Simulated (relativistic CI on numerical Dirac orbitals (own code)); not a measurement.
Slater and spin-orbit integrals, Rn XLII

These numbers are calculated, not measured: Dirac-Coulomb-Breit CI, orbitals from a KLI potential per configuration, a model potential for QED, unscaled Slater integrals (own radial code, finite nucleus).

Slater integrals F^k, G^k are unscaled and averaged over j, outside the closed core [Ar] 3d10; ζ comes from projecting the Hamiltonian with its Breit term on Σ l·s of the shell.

- 4s²4p⁶4d⁹: ζ(4d) = 122410 cm⁻¹; <r>(4d) = 0.3507, <r^2>(4d) = 0.1407 (bohr units).
- 4s²4p⁶4d⁸4f: F^2(4d,4d) = 285320, F^4(4d,4d) = 194150, ζ(4d) = 122290, F^2(4d,4f) = 287530, F^4(4d,4f) = 186800, G^1(4d,4f) = 290330, G^3(4d,4f) = 201790, G^5(4d,4f) = 148750, ζ(4f) = 23974 cm⁻¹; <r>(4d) = 0.3509, <r^2>(4d) = 0.1409, <r>(4f) = 0.3268, <r^2>(4f) = 0.1212 (bohr units).
- 4s²4p⁵4d¹⁰: ζ(4p) = 1.0212e+06 cm⁻¹; <r>(4p) = 0.3481, <r^2>(4p) = 0.1375 (bohr units).

**Question.** Give the Racah parameters of the d shell in 4s²4p⁶4d⁸4f.

**Answer.** B = F²/49 − 5F⁴/441 = 3622 cm⁻¹ and C = 35F⁴/441 = 15409 cm⁻¹.

Averages of the first 10 configurations, taken without configuration mixing, which lowers the lowest level and can move excited configurations by several eV; other configurations of the list can lie among them:

```tsv
Configuration	Parity	States	Average energy above the lowest level (eV)
4s²4p⁶4d⁹	even	10	17.1
4s²4p⁶4d⁸4f	odd	630	298.2
4s²4p⁵4d¹⁰	odd	6	336.9
4s4p⁶4d¹⁰	even	2	608.7
4s²4p⁵4d⁹4f	even	840	615.0
4s4p⁶4d⁹4f	odd	280	887.1
4s²4p⁶4d⁸5s	even	90	662.0
4s²4p⁶4d⁷4f5s	odd	3360	942.7
4s²4p⁶4d⁸5p	odd	270	776.2
4s²4p⁶4d⁸5d	even	450	911.0
```

Time and hardware: the run behind this needed 1.3 s on one thread of Arm Neoverse N1. The host was shared with other jobs, which can slow a run.
